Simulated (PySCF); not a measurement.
Identify the unknown among the candidates.

All candidates are C5H8Si.

| technique | computed result |
| --- | --- |
| Valence photoelectron | vertical ionisation energy: 9.77 eV [ΔSCF CAM-B3LYP/def2-SVPD] |
| Dipole | 0.81 D [CAM-B3LYP/def2-SVPD] |
| NMR, other nuclei | isotropic shieldings of nuclei other than C and H, by class: 417 (1 Si) ppm [GIAO PBE0/pcSseg-1] |
| 13C NMR | chemical shifts (computed TMS as zero) by class: 148.3 (1 C), 139.7 (1 C), 83.9 (1 C), 78.2 (1 C), 31.7 (1 C) ppm [GIAO PBE0/pcSseg-1] |
| Rotational structure | rotational constants A, B, C: 3.933, 2.044, 1.473 GHz [PBE0-D3(BJ)/def2-SVP] |
| Polarisability | 85.9 au [CAM-B3LYP/def2-SVPD] |
| Triplet | lowest triplet excitation (Tamm–Dancoff): 4.19 eV [TDA CAM-B3LYP/def2-SVPD] |
| UV, first state | lowest singlet excitation: 6.36 eV (195 nm, f = 0.003) [TDDFT CAM-B3LYP/def2-SVPD] |
| UV, strongest line | among the 10 lowest singlet transitions: S5 at 7.02 eV (177 nm, f = 0.321) [TDDFT CAM-B3LYP/def2-SVPD] |

The electronic properties come from PySCF, for the isolated species, density fitting. Levels stand in brackets. The structure is a single PBE0-D3(BJ)/def2-SVP conformer in the gas phase; no vibrational or solvent corrections. NMR values are class means; diastereotopic atoms form classes of their own.

**Question.** Which candidate is it?
A. `C[SiH]1C=CC=C1`
B. `C#C[C@]1(C)C[SiH2]1`
C. `CC#C[SiH]1CC1`
D. `CC1=CC=C[SiH2]1`
E. `C#CCC(=C)[SiH3]`

**Answer.** E. It is `C#CCC(=C)[SiH3]`. Numbering: `[CH:1]#[C:2][CH2:3][C:4](=[CH2:5])[SiH3:6]`. Its formula, C5H8Si, gives 3 degrees of unsaturation: 0 rings and 3 π bonds in the structure found. 5 carbons fall into 5 classes; from least to most shielded: fully substituted alkene carbon [C4] (148.3 ppm), terminal =CH2 carbon [C5] (139.7 ppm), alkyne carbon [C2] (83.9 ppm), terminal alkyne carbon [C1] (78.2 ppm), allylic carbon [C3] (31.7 ppm). The other shieldings belong to: 417 ppm, SiH3 silicon [Si6]. The first electron is taken from the HOMO, whose largest Löwdin shares are 0.22 on the terminal =CH2 carbon, 0.21 on the fully substituted alkene carbon, 0.16 on the terminal alkyne carbon and 0.15 on the alkyne carbon. The optimised geometry has point group C1 and is an asymmetric top.

The others, at the same levels:
- `C#C[C@]1(C)C[SiH2]1` fails: its computed lowest singlet excitation is 5.65 eV (219 nm, f = 0.102) (against 6.36 eV), rotational constant A is 4.160 GHz (against 3.933 GHz) and smallest rotational constant is 1.872 GHz (against 1.473 GHz).
- `CC#C[SiH]1CC1` fails: it has 4 carbon classes against 5; its computed 13C shifts are 110.8 (1 C), 81.2 (1 C), 6.0 (1 C), -4.5 (2 C) ppm, lowest singlet excitation is 5.44 eV (228 nm, f = 0.001) (against 6.36 eV) and vertical ionisation energy is 8.47 eV (against 9.77 eV).
- `CC1=CC=C[SiH2]1` fails: its computed 13C shifts are 158.9 (1 C), 151.1 (1 C), 149.8 (1 C), 130.6 (1 C), 21.3 (1 C) ppm, lowest singlet excitation is 4.34 eV (285 nm, f = 0.084) (against 6.36 eV) and vertical ionisation energy is 8.41 eV (against 9.77 eV).
- `C[SiH]1C=CC=C1` fails: it has 3 carbon classes against 5; its computed 13C shifts are 156.8 (2 C), 137.9 (2 C), -6.6 (1 C) ppm, lowest singlet excitation is 4.47 eV (277 nm, f = 0.056) (against 6.36 eV) and vertical ionisation energy is 8.64 eV (against 9.77 eV).

Each candidate is one conformer, not necessarily the lowest. The conformers computed, where there is a choice (atom-mapped SMILES and torsion angles):
- `[CH:1]#[C:2][CH2:3][C:4](=[CH2:5])[SiH3:6]`: C2–C3–C4–C5 -130°

Wall times with 14 atoms in the input: PBE0/pcSseg-1 NMR shielding (4 runs), 13 to 26 s each; PBE0-D3(BJ)/def2-SVP geometry optimisation (2 runs), 66 to 71 s each; TDDFT CAM-B3LYP/def2-SVPD (5 runs), 60 s to 2.8 min each. They ran on one thread of Arm Neoverse N1 or Arm Neoverse V1. This isn't a like-for-like benchmark. The hosts were shared, so the times are rough.
